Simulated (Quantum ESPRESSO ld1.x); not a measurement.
Input file for ld1.x (Quantum ESPRESSO 7.5):

```
 &input
    atom='U',
    iswitch=1,
    rel=2,
    dft='PBE',
    config='[Rn] 5f2 6d1',
    rel_dist='average',
    lsmall=.true.,
    prefix='ld1',
    max_out_wfc=37,
    file_charge='ld1.rho',
 /
```

Command: `OMP_NUM_THREADS=1 ld1.x < ld1.in > ld1.out`

Output:

```
     Program LD1 v.7.5 starts

     --------------------------- All-electron run ----------------------------

     dirac relativistic calculation

     atomic number is 92.00
     dft =PBE   lsd =0 sic =0 latt =0  beta=0.20 tr2=1.0E-14
     Exchange-correlation= PBE
                           (   1   4   3   4   0   0   0)
     mesh =2141 r(mesh) =  99.30654 a.u. xmin = -8.00 dx = 0.00800
     1 Ry =  13.60569312 eV, c = 137.03599908

     n l j   nl                  e(Ry)          e(Ha)          e(eV)
     Spin orbit split results
     1 0 0.5 1S 1( 2.00)     -8515.7548     -4257.8774   -115862.7467
     2 0 0.5 2S 1( 2.00)     -1591.9639      -795.9820    -21659.7724
     2 1 0.5 2P 1( 2.00)     -1534.6923      -767.3462    -20880.5527
     2 1 1.5 2P 1( 4.00)     -1253.2077      -626.6039    -17050.7598
     3 0 0.5 3S 1( 2.00)      -403.3663      -201.6832     -5488.0786
     3 1 0.5 3P 1( 2.00)      -377.4367      -188.7183     -5135.2878
     3 1 1.5 3P 1( 4.00)      -312.5766      -156.2883     -4252.8209
     4 0 0.5 4S 1( 2.00)      -104.2957       -52.1478     -1419.0152
     4 1 0.5 4P 1( 2.00)       -92.6322       -46.3161     -1260.3252
     4 1 1.5 4P 1( 4.00)       -75.7224       -37.8612     -1030.2557
     3 2 1.5 3D 1( 4.00)      -271.7086      -135.8543     -3696.7832
     3 2 2.5 3D 1( 6.00)      -258.5591      -129.2795     -3517.8752
     5 0 0.5 5S 1( 2.00)       -24.7365       -12.3682      -336.5566
     5 1 0.5 5P 1( 2.00)       -20.2160       -10.1080      -275.0528
     5 1 1.5 5P 1( 4.00)       -16.2118        -8.1059      -220.5734
     4 2 1.5 4D 1( 4.00)       -57.2044       -28.6022      -778.3052
     4 2 2.5 4D 1( 6.00)       -54.0966       -27.0483      -736.0218
     6 0 0.5 6S 1( 2.00)        -5.3883        -2.6941       -73.3110
     5 2 1.5 5D 1( 4.00)        -9.6034        -4.8017      -130.6604
     5 2 2.5 5D 1( 6.00)        -9.0066        -4.5033      -122.5417
     4 3 2.5 4F 1( 6.00)       -29.7695       -14.8848      -405.0350
     4 3 3.5 4F 1( 8.00)       -28.9599       -14.4800      -394.0195
     6 1 0.5 6P 1( 2.00)        -4.0485        -2.0242       -55.0820
     6 1 1.5 6P 1( 4.00)        -3.3431        -1.6716       -45.4857
     5 3 2.5 5F 1( 0.86)        -2.1728        -1.0864       -29.5628
     5 3 3.5 5F 1( 1.14)        -2.1031        -1.0515       -28.6141
     6 2 1.5 6D 1( 0.40)        -1.7757        -0.8878       -24.1594
     6 2 2.5 6D 1( 0.60)        -1.7093        -0.8547       -23.2567
     Averaged results
     1 0     1S 1( 2.00)     -8515.7548     -4257.8774   -115862.7467
     2 0     2S 1( 2.00)     -1591.9639      -795.9820    -21659.7724
     2 1     2P 1( 6.00)     -1347.0359      -673.5180    -18327.3575
     3 0     3S 1( 2.00)      -403.3663      -201.6832     -5488.0786
     3 1     3P 1( 6.00)      -334.1966      -167.0983     -4546.9765
     4 0     4S 1( 2.00)      -104.2957       -52.1478     -1419.0152
     4 1     4P 1( 6.00)       -81.3590       -40.6795     -1106.9455
     3 2     3D 1(10.00)      -263.8189      -131.9094     -3589.4384
     5 0     5S 1( 2.00)       -24.7365       -12.3682      -336.5566
     5 1     5P 1( 6.00)       -17.5466        -8.7733      -238.7332
     4 2     4D 1(10.00)       -55.3397       -27.6699      -752.9351
     6 0     6S 1( 2.00)        -5.3883        -2.6941       -73.3110
     5 2     5D 1(10.00)        -9.2453        -4.6227      -125.7891
     4 3     4F 1(14.00)       -29.3069       -14.6534      -398.7405
     6 1     6P 1( 6.00)        -3.5782        -1.7891       -48.6845
     5 3     5F 1( 2.00)        -2.1330        -1.0665       -29.0207
     6 2     6D 1( 1.00)        -1.7359        -0.8679       -23.6178

     final scf error:  5.5E-15 reached in  31 iterations

     Etot =  -56162.722807 Ry,  -28081.361404 Ha, -764132.771469 eV

     Ekin =   68932.794676 Ry,   34466.397338 Ha,  937878.450477 eV
     Encl = -144904.302414 Ry,  -72452.151207 Ha,-1971523.470846 eV
     Eh   =   20764.382470 Ry,   10382.191235 Ha,  282513.815780 eV
     Exc  =    -955.597540 Ry,    -477.798770 Ha,  -13001.566880 eV

     normalization and overlap integrals

     s(1S/1S) =  1.000000  <r> =   0.0136  <r2> =    0.0003  r(max) =   0.0081
     s(1S/2S) = -0.000000
     s(1S/3S) = -0.000000
     s(1S/4S) =  0.000000
     s(1S/5S) =  0.000000
     s(1S/6S) =  0.000000
     s(2S/2S) =  1.000000  <r> =   0.0565  <r2> =    0.0039  r(max) =   0.0485
     s(2S/3S) =  0.000000
     s(2S/4S) = -0.000000
     s(2S/5S) =  0.000000
     s(2S/6S) =  0.000000
     s(2P/2P) =  1.000000  <r> =   0.0458  <r2> =    0.0027  r(max) =   0.0352
     s(2P/3P) =  0.000000
     s(2P/4P) =  0.000000
     s(2P/5P) =  0.000000
     s(2P/6P) =  0.000000
     s(2P/2P) =  1.000000  <r> =   0.0560  <r2> =    0.0038  r(max) =   0.0437
     s(2P/3P) =  0.000000
     s(2P/4P) =  0.000000
     s(2P/5P) =  0.000000
     s(2P/6P) =  0.000000
     s(3S/3S) =  1.000000  <r> =   0.1471  <r2> =    0.0249  r(max) =   0.1373
     s(3S/4S) =  0.000000
     s(3S/5S) =  0.000000
     s(3S/6S) =  0.000000
     s(3P/3P) =  1.000000  <r> =   0.1382  <r2> =    0.0224  r(max) =   0.1267
     s(3P/4P) =  0.000000
     s(3P/5P) =  0.000000
     s(3P/6P) =  0.000000
     s(3P/3P) =  1.000000  <r> =   0.1566  <r2> =    0.0285  r(max) =   0.1440
     s(3P/4P) =  0.000000
     s(3P/5P) =  0.000000
     s(3P/6P) =  0.000000
     s(4S/4S) =  1.000000  <r> =   0.3199  <r2> =    0.1157  r(max) =   0.3055
     s(4S/5S) =  0.000000
     s(4S/6S) =  0.000000
     s(4P/4P) =  1.000000  <r> =   0.3183  <r2> =    0.1154  r(max) =   0.3007
     s(4P/5P) =  0.000000
     s(4P/6P) =  0.000000
     s(4P/4P) =  1.000000  <r> =   0.3548  <r2> =    0.1430  r(max) =   0.3363
     s(4P/5P) =  0.000000
     s(4P/6P) =  0.000000
     s(3D/3D) =  1.000000  <r> =   0.1351  <r2> =    0.0214  r(max) =   0.1115
     s(3D/4D) =  0.000000
     s(3D/5D) =  0.000000
     s(3D/6D) =  0.000000
     s(3D/3D) =  1.000000  <r> =   0.1405  <r2> =    0.0230  r(max) =   0.1160
     s(3D/4D) =  0.000000
     s(3D/5D) =  0.000000
     s(3D/6D) =  0.000000
     s(5S/5S) =  1.000000  <r> =   0.6673  <r2> =    0.4978  r(max) =   0.6327
     s(5S/6S) =  0.000000
     s(5P/5P) =  1.000000  <r> =   0.6944  <r2> =    0.5414  r(max) =   0.6533
     s(5P/6P) =  0.000000
     s(5P/5P) =  1.000000  <r> =   0.7730  <r2> =    0.6704  r(max) =   0.7249
     s(5P/6P) =  0.000000
     s(4D/4D) =  1.000000  <r> =   0.3516  <r2> =    0.1425  r(max) =   0.3231
     s(4D/5D) =  0.000000
     s(4D/6D) =  0.000000
     s(4D/4D) =  1.000000  <r> =   0.3626  <r2> =    0.1513  r(max) =   0.3336
     s(4D/5D) = -0.000000
     s(4D/6D) = -0.000000
     s(6S/6S) =  1.000000  <r> =   1.4526  <r2> =    2.3519  r(max) =   1.3421
     s(5D/5D) =  1.000000  <r> =   0.8651  <r2> =    0.8496  r(max) =   0.7852
     s(5D/6D) =  0.000000
     s(5D/5D) =  1.000000  <r> =   0.8927  <r2> =    0.9046  r(max) =   0.8043
     s(5D/6D) = -0.000000
     s(4F/4F) =  1.000000  <r> =   0.3520  <r2> =    0.1452  r(max) =   0.2843
     s(4F/5F) =  0.000000
     s(4F/4F) =  1.000000  <r> =   0.3574  <r2> =    0.1496  r(max) =   0.2889
     s(4F/5F) = -0.000000
     s(6P/6P) =  1.000000  <r> =   1.6080  <r2> =    2.8936  r(max) =   1.4655
     s(6P/6P) =  1.000000  <r> =   1.8132  <r2> =    3.6765  r(max) =   1.6392
     s(5F/5F) =  1.000000  <r> =   1.3421  <r2> =    2.1613  r(max) =   1.0307
     s(5F/5F) =  1.000000  <r> =   1.3715  <r2> =    2.2592  r(max) =   1.0557
     s(6D/6D) =  1.000000  <r> =   2.4314  <r2> =    6.6837  r(max) =   2.1006
     s(6D/6D) =  1.000000  <r> =   2.5131  <r2> =    7.1357  r(max) =   2.1689

     ------------------------ End of All-electron run ------------------------
```

Run on one thread of a shared host, so times are rough (Intel(R) Xeon(R) Processor @ 2.60GHz): 1.1 s of CPU time, 1.9 s wall, 31 iterations on 2141 mesh points.
